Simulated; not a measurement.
Input:

Input:
```yaml
crystal:
  periodic: [false, false, false]
  atoms:
    - {symbol: Al, position_ang: [-0.09986280, -0.13040329, 0.16035459]}
    - {symbol: H, position_ang: [1.29902809, 0.23450594, 0.81841256]}
    - {symbol: H, position_ang: [-0.16868356, 1.06853116, -1.28130801]}
    - {symbol: H, position_ang: [0.16787192, 0.39220571, -1.62171419]}
basis:
  gaussian:
    orbitals: 6-31G*
hamiltonian:
  xc: {name: PBE0}
magnetization: {spin_polarized: true, initial_magnetization: 2}
```

Q: What final total energy does it print?

A: -243.95309 Eh (PBE0/6-31G*).
